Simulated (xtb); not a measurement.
Someone meant to run GFN2-xTB run with xtb on hydrogen isocyanide (CHN), singlet, geometry from GFN2-xTB, atoms displaced at random by about 0.06 Å a coordinate.

Here is a job for xtb.
```
$ xtb mol.xyz --gfn 2 --chrg 0 --uhf 0 --opt --alpb toulene --json

# file mol.xyz
3

C     -0.01098215     0.13549202    -0.75107602
N      0.08224913    -0.04980864     0.40429898
H     -0.13857921     0.00130853     1.33889060
```

What the program printed (banner, timings and long lists left out):

```
   ID    Z sym.   atoms
    1    6 C      1
    2    7 N      2
    3    1 H      3

           -------------------------------------------------
          |                Calculation Setup                |
           -------------------------------------------------

########################################################################
[ERROR] Program stopped due to fatal error
-2- Could not setup defaults
-1- solv_model_loadInternalParam: solvent: 'toulene' is not parametrized
########################################################################
```

### Question
What went wrong, and how is it mended?

### Answer
The solvent name is misspelt. The program stops before any SCF cycle: `-1- solv_model_loadInternalParam: solvent: 'toulene' is not parametrized`. Mend: a solvent from the ALPB list, or none as in the mended run.
```diff
-$ xtb mol.xyz --gfn 2 --chrg 0 --uhf 0 --opt --alpb toulene --json
+$ xtb mol.xyz --gfn 2 --chrg 0 --uhf 0 --opt --json
```
The mended run converges to -5.47216 Eh.
